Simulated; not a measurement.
As I, 33 electrons, occupied as [Ar] 3d10 4s2 4p3.

All-electron calculation, Dirac Kohn-Sham, B86b exchange with PBE correlation, spin-unpolarised, spherical densities, finite nucleus; open shells fill j = l - 1/2 first; Fermi nuclear charge, rms radius 4.0968 fm. Program: a radial shooting solver on a logarithmic mesh with Libxc functionals.

Energy parts (hartree):
total: -2261.33303
kinetic: 2312.33881
electron-nucleus: -5458.18639
Hartree: 968.63137
exchange-correlation: -84.11682

Orbitals (lengths in bohr, moments of r in powers of bohr):
orbital  occ.  eigenvalue (hartree)   <1/r>  small-component weight
1s1/2       2             -430.6160   33.47                1.43e-02
2s1/2       2             -54.61844   7.417                2.78e-03
2p1/2       2             -48.79602   7.380                2.77e-03
2p3/2       4             -47.45188   7.166                2.72e-03
3s1/2       2              -6.98843   2.395                6.49e-04
3p1/2       2              -5.03234   2.270                5.98e-04
3p3/2       4              -4.84771   2.219                5.82e-04
3d3/2       4              -1.50522   1.916                4.55e-04
3d5/2       6              -1.47845   1.902                4.51e-04
4s1/2       2              -0.53047  0.6802                7.95e-05
4p1/2       2              -0.19604  0.5221                4.77e-05
4p3/2       1              -0.18606  0.5103                4.59e-05

The highest occupied level is 4p3/2 at -5.063 eV. The electron density at the nucleus is 3.558e+04 e/bohr^3. The density falls to 0.001 e/bohr^3 at r = 4.38 bohr.

The run behind this needed 0.09 s on one thread (processor not recorded).
